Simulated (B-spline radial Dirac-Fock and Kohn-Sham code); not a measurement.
## Electron momentum distribution of Md⁵⁵⁺: Compton profiles

System: Md⁵⁵⁺ in the configuration 1s2 2s2 2p6 3s2 3p6 3d10 4s2 4p6 4d10.

These are calculated numbers from a radial B-spline solver; the model is the impulse approximation on relativistic Hartree-Fock (Dirac-Fock) wave functions, averaged over the configuration. pz is in atomic units of momentum; subshell profiles are per electron, for a selection of subshells; open shells are spread over both j values by their weights.

```tsv
pz	J total	J 3s1/2	J 3p1/2	J 4p1/2	J 4d5/2
0	1.632	0.0500	0.0290	0.0561	0.0458
0.6	1.629	0.0498	0.0290	0.0561	0.0458
0.8	1.626	0.0496	0.0290	0.0561	0.0458
1	1.623	0.0494	0.0290	0.0561	0.0458
1.2	1.619	0.0491	0.0290	0.0561	0.0458
1.4	1.614	0.0488	0.0290	0.0560	0.0458
1.6	1.608	0.0484	0.0290	0.0559	0.0458
1.8	1.601	0.0480	0.0290	0.0558	0.0458
2	1.594	0.0476	0.0290	0.0557	0.0458
2.5	1.571	0.0463	0.0290	0.0551	0.0458
3	1.544	0.0448	0.0289	0.0542	0.0457
4	1.471	0.0411	0.0288	0.0509	0.0451
5	1.378	0.0369	0.0285	0.0455	0.0437
7	1.145	0.0277	0.0272	0.0308	0.0369
10	0.7983	0.0155	0.0235	0.0119	0.0203
15	0.4658	0.00547	0.0143	0.00494	0.00424
20	0.3108	0.00391	0.00658	0.00413	0.00269
30	0.1453	0.00300	0.00132	0.000760	0.00164
40	0.07305	0.00114	0.00105	0.000290	0.000529
60	0.02453	0.000142	0.000672	0.000214	4.85e-05
100	0.006129	9.87e-05	0.000128	4.24e-05	1.06e-06
```

J(0) = 1.632. The 4d5/2 subshell gives the largest part, 17 %.

Mean momentum ⟨p⟩ by subshell (a.u.): 1s1/2 135, 2s1/2 47.9, 2p1/2 61.5, 2p3/2 46.2, 3s1/2 23.5, 3p1/2 27.8, 3p3/2 23.4, 3d3/2 27.9, 3d5/2 26.7, 4s1/2 13.8, 4p1/2 15.5, 4p3/2 13.8, 4d3/2 15.6, 4d5/2 15.1.
